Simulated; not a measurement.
Results of a calculation; reference values are marked as such.
Species: Fl I. Configuration: [Rn] 5f14 6d10 7s2 7p2 (a chosen configuration; the ground configuration is not known). Level of theory: scalar-relativistic Kohn-Sham, r2SCAN, spin-polarised, spherical densities, finite nucleus; open shells are filled with parallel spins first (spin-orbit coupling, left out, can overturn this in heavy ions); meta-GGA in the generalised Kohn-Sham scheme; Fermi nuclear charge, rms radius 6.1 fm (estimated from 0.836 A^(1/3) + 0.57 fm) (a radial shooting solver on a logarithmic mesh with Libxc functionals).

Local quantities along the radius. ELF = 1/(1 + alpha^2) is the electron localisation function; alpha = (tau - tau_W)/tau_unif compares the Pauli kinetic energy density with that of the uniform gas (summed over spins); r v_xc is r times the local exchange-correlation potential of spin up (hartree bohr, multiplicative part alone); 4 pi r^2 rho is in e/bohr. tau is taken from the large components.

| r (bohr) | ELF | alpha | r v_xc | 4 pi r^2 rho |
|---|---|---|---|---|
| 0.0006063 | 1.000 | 0.01168 | -0.1963 | 46.88 |
| 0.0007172 | 1.000 | 0.01328 | -0.2124 | 55.59 |
| 0.0008416 | 1.000 | 0.01514 | -0.2296 | 64.98 |
| 0.0009876 | 1.000 | 0.01744 | -0.2488 | 75.48 |
| 0.001159 | 1.000 | 0.02034 | -0.2700 | 87.04 |
| 0.00136 | 0.999 | 0.02403 | -0.2932 | 99.58 |
| 0.001609 | 0.999 | 0.02909 | -0.3197 | 113.6 |
| 0.001888 | 0.999 | 0.03552 | -0.3469 | 127.3 |
| 0.002216 | 0.998 | 0.04424 | -0.3759 | 141.1 |
| 0.0026 | 0.997 | 0.05633 | -0.4066 | 154.1 |
| 0.003051 | 0.995 | 0.07357 | -0.4390 | 165.7 |
| 0.003609 | 0.990 | 0.1003 | -0.4748 | 175.3 |
| 0.004236 | 0.981 | 0.1391 | -0.5111 | 181.1 |
| 0.004971 | 0.962 | 0.1991 | -0.5498 | 183.0 |
| 0.005833 | 0.921 | 0.2932 | -0.5886 | 180.6 |
| 0.0069 | 0.832 | 0.4500 | -0.6140 | 174.0 |
| 0.008097 | 0.686 | 0.6764 | -0.5916 | 165.3 |
| 0.009502 | 0.512 | 0.9766 | -0.5368 | 156.6 |
| 0.01115 | 0.380 | 1.277 | -0.5441 | 151.2 |
| 0.01309 | 0.333 | 1.416 | -0.6224 | 152.6 |
| 0.01548 | 0.377 | 1.284 | -0.6836 | 164.0 |
| 0.01817 | 0.496 | 1.007 | -0.7710 | 183.9 |
| 0.02132 | 0.636 | 0.7568 | -0.8935 | 208.6 |
| 0.02502 | 0.730 | 0.6076 | -0.9817 | 230.4 |
| 0.02936 | 0.757 | 0.5668 | -1.040 | 240.7 |
| 0.03473 | 0.702 | 0.6513 | -1.073 | 234.0 |
| 0.04075 | 0.559 | 0.8874 | -1.044 | 214.5 |
| 0.04782 | 0.397 | 1.232 | -1.011 | 195.0 |
| 0.05612 | 0.350 | 1.363 | -0.9643 | 190.5 |
| 0.06586 | 0.456 | 1.093 | -1.212 | 206.7 |
| 0.07791 | 0.626 | 0.7731 | -1.426 | 232.2 |
| 0.09143 | 0.695 | 0.6625 | -1.538 | 239.9 |
| 0.1073 | 0.624 | 0.7759 | -1.504 | 218.4 |
| 0.1259 | 0.433 | 1.144 | -1.364 | 182.9 |
| 0.1478 | 0.340 | 1.393 | -1.258 | 164.2 |
| 0.1748 | 0.486 | 1.029 | -1.623 | 175.2 |
| 0.2051 | 0.664 | 0.7109 | -1.847 | 188.7 |
| 0.2407 | 0.694 | 0.6640 | -1.871 | 172.2 |
| 0.2825 | 0.545 | 0.9137 | -1.647 | 128.1 |
| 0.3315 | 0.317 | 1.467 | -1.442 | 89.02 |
| 0.3921 | 0.359 | 1.337 | -1.462 | 76.88 |
| 0.4601 | 0.587 | 0.8381 | -1.796 | 80.41 |
| 0.54 | 0.651 | 0.7326 | -1.881 | 76.44 |
| 0.6337 | 0.569 | 0.8699 | -1.738 | 61.12 |
| 0.7436 | 0.458 | 1.088 | -1.601 | 44.34 |
| 0.8797 | 0.439 | 1.131 | -1.550 | 32.26 |
| 1.032 | 0.510 | 0.9794 | -1.531 | 25.07 |
| 1.211 | 0.565 | 0.8781 | -1.489 | 19.33 |
| 1.422 | 0.558 | 0.8901 | -1.413 | 14.12 |
| 1.682 | 0.516 | 0.9686 | -1.310 | 9.492 |
| 1.973 | 0.473 | 1.055 | -1.228 | 6.146 |
| 2.316 | 0.440 | 1.127 | -1.169 | 3.794 |
| 2.718 | 0.425 | 1.163 | -1.114 | 2.259 |
| 3.189 | 0.437 | 1.135 | -1.040 | 1.321 |
| 3.773 | 0.460 | 1.084 | -0.9338 | 0.7438 |
| 4.427 | 0.445 | 1.118 | -0.7895 | 0.4144 |
| 5.195 | 0.360 | 1.334 | -0.6088 | 0.2107 |
| 6.097 | 0.217 | 1.900 | -0.2478 | 0.09208 |
| 7.155 | 0.088 | 3.227 | -0.2345 | 0.03301 |
| 8.464 | 0.021 | 6.812 | -0.2159 | 0.008743 |
| 9.932 | 0.003 | 16.93 | -0.1411 | 0.001875 |
| 11.66 | 0.000 | 51.75 | -0.07325 | 0.0002979 |

On this mesh the ELF has minima near r = 0.013, 0.056, 0.15, 0.33, 0.88 bohr, which separate the shells, and maxima near 0.029 (0.76), 0.091 (0.69), 0.24 (0.69), 0.54 (0.65), 1.2 (0.56), 3.8 (0.46).

Cost: the calculation behind this needed 0.32 s on one thread (processor not recorded).
